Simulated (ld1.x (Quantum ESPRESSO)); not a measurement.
# LDA (PZ) ultrasoft dataset for S, scalar-relativistic all-electron reference.

```
Element                 : S
Generator               : ld1.x (Quantum ESPRESSO) 7.5
Type                    : ultrasoft
Functional              : LDA (PZ)
Relativity              : scalar-relativistic
Frozen core             : [He]
Valence charge          : 14
Reference configuration : 2s2 2p6 3s2 3p3.5 (charge +0.5)
Partial waves           : 2s (bound): rcut 0.65, rcutus 0.85 bohr; 3s (bound): rcut 0.65, rcutus 0.85 bohr; 2p (bound): rcut 0.65, rcutus 1.20 bohr; 3p (bound): rcut 0.65, rcutus 1.20 bohr
Local potential         : all-electron potential smoothed inside 0.70 bohr (lloc = -1)
Core correction         : a·sin(br)/r model core inside 0.65 bohr
Augmentation charge     : PSQ, inside the norm-conserving radii
```

All-electron outer shells of the reference configuration (LDA (PZ), scalar-relativistic, ld1.x):

```tsv
shell	level (eV)	outermost node (bohr)	outermost maximum (bohr)
2s	-216.35	0.13	0.39
2p	-162.08	–	0.33
3s	-22.25	0.60	1.40
3p	-11.80	0.58	1.57
```

Question: Is the overlap operator S = 1 + Σ q|β⟩⟨β| positive definite (Bessel basis up to 400 Ry)?

Answer: No: its lowest eigenvalue is -0.048, in the s channel, so the generalised eigenproblem breaks down once the basis is large enough.

Test run stopped at test 6 of 9 (negative rho), 5 before it not solved. Not counted: 2s2 2p6 3s2 3p0 (converged, but collapsed or in another state, printed error +95.5 eV); 2s2 2p6 3s1 3p4 (solver errors, printed error -58.2 eV); 2s2 2p6 3s2 3p2 (converged, but collapsed or in another state, printed error +56.3 eV); 2 more.

A Bessel basis up to 400 Ry misses an occupied level by 4.52 Ry, so cutoffs and ghosts were not judged. Its overlap operator is not positive definite in a basis up to 400 Ry (lowest eigenvalue s -0.05), so the file is unfit for use: the generalised eigenproblem breaks down once the basis is large enough, and its test numbers describe a broken file. The potential misses its own reference levels by up to 61.6 eV, so it is not fit for use.

Time and hardware: the run behind this took 2.9 s (wall time) on one thread (processor not recorded).
